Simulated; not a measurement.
Consider the formal exchange of groups at the Si–Ga bond: `[F][Ga]([F])[SiH3]` + `C=C=C=O` → `O=C=C=C[SiH3]` + `[F][GaH][F]`.

Calculated with an electronic-structure code (gas phase, PBE0-D4/def2-TZVP geometries, no zero-point term in ΔE). CCSD(T)/CBS is the MP2 limit (def2-TZVPP, def2-QZVPP) plus CCSD(T) − MP2 in def2-TZVPP, frozen cores. DFT in def2-TZVPP. B3LYP here is the variant with VWN-RPA as its local correlation; programs differ in this. For Ga outer-core shells are correlated without core-valence functions, which leaves a few kJ/mol of doubt a bond. Scalar relativity is left out up to krypton.

```json
{"level": "PBE-D4", "ΔE (kJ/mol)": "38.9", "difference from CCSD(T)/CBS": "7.6"}
{"level": "BLYP-D4", "ΔE (kJ/mol)": "35.0", "difference from CCSD(T)/CBS": "3.7"}
{"level": "r2SCAN-D4", "ΔE (kJ/mol)": "32.4", "difference from CCSD(T)/CBS": "1.1"}
{"level": "r2SCAN0-D4", "ΔE (kJ/mol)": "32.0", "difference from CCSD(T)/CBS": "0.7"}
{"level": "BHLYP-D4", "ΔE (kJ/mol)": "32.0", "difference from CCSD(T)/CBS": "0.7"}
{"level": "CAM-B3LYP-D4", "ΔE (kJ/mol)": "30.7", "difference from CCSD(T)/CBS": "-0.6"}
{"level": "revPBE", "ΔE (kJ/mol)": "42.0", "difference from CCSD(T)/CBS": "10.7"}
{"level": "PBE0", "ΔE (kJ/mol)": "37.8", "difference from CCSD(T)/CBS": "6.5"}
{"level": "B3LYP", "ΔE (kJ/mol)": "36.6", "difference from CCSD(T)/CBS": "5.3"}
{"level": "BHLYP", "ΔE (kJ/mol)": "32.5", "difference from CCSD(T)/CBS": "1.2"}
{"level": "HF/def2-TZVPP", "ΔE (kJ/mol)": "26.7", "difference from CCSD(T)/CBS": "-4.6"}
{"level": "MP2/def2-TZVPP", "ΔE (kJ/mol)": "22.3", "difference from CCSD(T)/CBS": "-9.0"}
{"level": "HF/def2-QZVPP", "ΔE (kJ/mol)": "25.1", "difference from CCSD(T)/CBS": "-6.2"}
{"level": "HF/CBS(def2)", "ΔE (kJ/mol)": "24.8", "difference from CCSD(T)/CBS": "-6.5"}
{"level": "MP2/CBS(def2)", "ΔE (kJ/mol)": "25.0", "difference from CCSD(T)/CBS": "-6.3"}
{"level": "CCSD/CBS(def2)", "ΔE (kJ/mol)": "31.8", "difference from CCSD(T)/CBS": "0.5"}
{"level": "CCSD(T)/CBS", "ΔE (kJ/mol)": "31.3", "difference from CCSD(T)/CBS": "0"}
```

Largest T1 diagnostic among the species: 0.018.

Leaving LDA and LC-ωPBE aside and taking each functional with its dispersion term where it has one, the values, not all of them listed here, spread over 10.3 kJ/mol, from B97M-V to PBE-D4. LDA lies −6.4 kJ/mol from PBE without D4. From BLYP to BHLYP (50 % exact exchange), in def2-TZVPP and without D4, ΔE moves by −6.8 kJ/mol.

CCSD(T)/CBS has its own doubt, a few kJ/mol and more with outer-core shells, so smaller differences from it don't rank the levels.

Wall-clock times of runs on species here (4 to 9 atoms): BLYP-D4/def2-TZVPP single point (4 runs), 0.6 to 2.7 s each; LC-wPBE/def2-TZVPP single point (4 runs), 0.65 to 3.2 s each; B3LYP-D4/def2-TZVPP single point (4 runs), 0.95 to 5 s each; r2SCAN0-D4/def2-TZVPP single point (4 runs), 1.4 to 6.5 s each; PBE0-D4/def2-TZVP relaxation (4 runs), 4.8 to 37 s each; PBE0-D4/def2-TZVP vibrational analysis (4 runs), 9 s to 2.6 min each. They ran on 2 to 4 threads of AMD EPYC 7R32 or Arm Neoverse V2 (where recorded). Some hosts were shared, and the program was a development build.
